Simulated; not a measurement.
`C[NH2+][In-]([OH])([OH])[OH]` at its PBE0-D4/def2-TZVP geometry, where that method's forces vanish. Total charge 0; spin multiplicity 1. In takes the def2 core potential.

```csv
atom,x (Å),y (Å),z (Å)
C1,1.932,-0.024,-0.419
N2,0.613,0.408,-0.899
In3,-1.149,-0.118,0.473
O4,-0.121,-0.526,2.143
O5,-2.020,1.682,0.322
O6,-1.853,-1.632,-0.632
H7,2.743,0.330,-1.061
H8,1.956,-1.113,-0.384
H9,2.078,0.338,0.597
H10,0.404,-0.003,-1.803
H11,0.572,1.416,-1.013
H12,-0.359,0.064,2.862
H13,-2.905,1.634,-0.044
H14,-1.892,-2.456,-0.143
```

(1) For each bond, give half the difference of the two atoms' forces along it (eV/Å; positive pushes the atoms apart) under PBE-D4, r2SCAN-D4, B3LYP-D4, ωB97M-V in def2-TZVPP. (An estimate is asked.)

Answers

(1) The program gave:
```tsv
bond	length (Å)	PBE-D4	r2SCAN-D4	B3LYP-D4	ωB97M-V
C1–N2	1.469	0.06	0.23	0.28	0.29
C1–H7	1.093	0.08	-0.05	-0.08	-0.11
C1–H8	1.090	0.10	-0.06	-0.09	-0.09
C1–H9	1.089	0.10	-0.06	-0.10	-0.10
N2–In3	2.294	0.03	-0.03	0.04	-0.08
N2–H10	1.015	0.19	-0.02	-0.07	-0.07
N2–H11	1.015	0.19	-0.02	-0.07	-0.08
In3–O4	2.003	0.16	0.06	0.12	0.01
In3–O5	2.005	0.16	0.06	0.12	0.01
In3–O6	2.002	0.15	0.06	0.12	0.01
O4–H12	0.959	0.41	0.05	-0.02	-0.05
O5–H13	0.959	0.41	0.05	-0.02	-0.05
O6–H14	0.959	0.41	0.05	-0.02	-0.05
```

B3LYP here is the variant with VWN-RPA as its local correlation; programs differ in this.

Wall times of runs on this molecule (14 atoms): PBE-D4/def2-TZVPP single point, 4.2 s; PBE0-D4/def2-TZVPP single point, 6.5 s; B3LYP-D4/def2-TZVPP single point, 11 s; B97M-V/def2-TZVPP single point, 18 s; PBE0-D4/def2-TZVP relaxation, 4.9 min; PBE0-D4/def2-TZVP vibrational analysis, 7.3 min. They ran on 4 threads of Arm Neoverse V1. The hosts were shared with other jobs. The program was a development build.
